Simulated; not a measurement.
Computed with an electronic-structure code on PBE0-D4/def2-TZVP structures; ΔE is electronic, products minus reactants. CCSD(T)/CBS is the MP2 limit (def2-TZVPP, def2-QZVPP) plus CCSD(T) − MP2 in def2-TZVPP, frozen cores. Functionals use def2-TZVPP. One conformer a species, not always the lowest.

Consider the redistribution: `CO[SiH](F)S` + `CB(C)N` → `CO[SiH](N)F` + `CB(C)S`.

Task: Is it downhill or uphill in electronic energy at CCSD(T)/CBS, and by how much? (Best estimate.)

Result: Computed: Uphill: ΔE = +0.29 eV.

Task: What do these levels give: r2SCANh-D4, r2SCAN0-D4, PBE-QIDH, CAM-B3LYP, HF/def2-SVP, SCS-MP2/def2-TZVPP? (Estimate.)

Result: the program gave: r2SCANh-D4 0.29, r2SCAN0-D4 0.29, PBE-QIDH 0.30, CAM-B3LYP 0.32, HF/def2-SVP 0.33, SCS-MP2/def2-TZVPP 0.28 eV.

Largest T1 diagnostic among the species: 0.012.

Leaving LDA and LC-ωPBE aside and taking each functional with its dispersion term where it has one, the values, not all of them listed here, spread over 0.06 eV, from B97M-V to PBE-D4. At CCSD(T), def2-SVP lies +0.07 eV from the extrapolated value and def2-TZVPP +0.00 eV. From BLYP to BHLYP (50 % exact exchange), in def2-TZVPP and without D4, ΔE moves by −0.04 eV.

Wall-clock times of runs on species here (10 to 12 atoms): PBE0-D4/def2-TZVPP single point (4 runs), 1.5 to 3.9 s each; PBE0-D4/def2-TZVP vibrational analysis (4 runs), 87 s to 3.2 min each. They ran on 2 to 4 threads of Intel Xeon at 2.8 GHz (where recorded). Some hosts were shared, and the program was a development build.
